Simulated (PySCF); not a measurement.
# Dipole moment and polarisability of `c1ccc2[pH]ccc2c1`

Compound: C8H7P.
Cartesian coordinates in Å at the GFN2-xTB level; atoms count from 1:
```xyz
16
C8H7P angstrom
C     -2.1393   -0.5174    0.2207
C     -2.0761    0.8679    0.2840
C     -0.8688    1.5269    0.1184
C      0.2805    0.7847   -0.0878
P      1.9687    1.3834   -0.4099
C      2.5285   -0.3409   -0.4403
C      1.5189   -1.2210   -0.3585
C      0.2213   -0.6203   -0.1543
C     -0.9983   -1.2667   -0.0011
H     -3.0906   -1.0138    0.3453
H     -2.9775    1.4373    0.4565
H     -0.8235    2.6058    0.1538
H      2.2965    1.6192    0.9310
H      3.5630   -0.5993   -0.5973
H      1.6390   -2.2921   -0.4150
H     -1.0497   -2.3446   -0.0569
```

Level: CAM-B3LYP/def2-SVPD (PySCF), static field, nuclei fixed, core orbitals frozen in the response. The polarisability tensor in these axes (au):

```
x   150.18   7.21 -11.12
y     7.21 119.22   2.36
z   -11.12   2.36  69.37
```

Q: What are the eigenvalues, a third of the trace, and Δα (Δα² = ½Σ(αi − αj)² over the three pairs)?

A: Principal values 67.66, 118.06 and 153.06 au; mean 112.93 au = 16.73 Å³ = 18.62 × 10⁻⁴⁰ C²·m²/J; Δα = 74.37 au (66 % of the mean).

Q: What is the dipole moment, and where does it point?

A: (-0.25, -0.72, 0.55) D, 0.94 D in size, pointing from the negative to the positive side. Measured along this direction, the outermost atoms are P5 at the negative end and H16 at the positive end.

Q: Find the Langevin capture rate constant for NH4+ (18.034 u) meeting this molecule (134.029 u), k = 2.342 × 10⁻⁹ cm³/s × √(α in Å³ / reduced mass in u).

A: The reduced mass is 15.90 u, so k = 2.40 × 10⁻⁹ cm³/s. The formula leaves out the permanent dipole, which adds to the capture rate.

Q: Molar refractivity from α?

A: Lorentz–Lorenz: R = (4π/3)N_A α = 2.5225 cm³/(mol·Å³) × 16.73 Å³ = 42.2 cm³/mol, in the limit of long wavelengths.

Q: Directions of the eigenvectors, and the extent of the frame along each?

A: Largest value along (0.97, 0.20, -0.12), where the nuclei span 6.67 Å; middle along (-0.19, 0.98, 0.09), 5.30 Å; least along (0.14, -0.06, 0.99), 1.36 Å. The response follows the extents in order.

Q: In a dilute gas of rigid molecules at 273 K, how does the orientational term μ²/3kT compare with the electronic polarisability?

A: In Gaussian units μ²/3kT = 7.80 Å³ against 16.73 Å³, a ratio of 0.47; the Debye molar polarisation (4π/3)N_A(α + μ²/3kT) is 61.9 cm³/mol, leaving out the vibrational part.

Geometry: GFN2-xTB; no solvent, vibrations or thermal averaging.

The TDDFT CAM-B3LYP/def2-SVPD run behind this (16 atoms in its input) took 86 s of wall time on one thread of Arm Neoverse V1, with a peak memory of 1.1 GiB. The host was shared, so the time is rough.
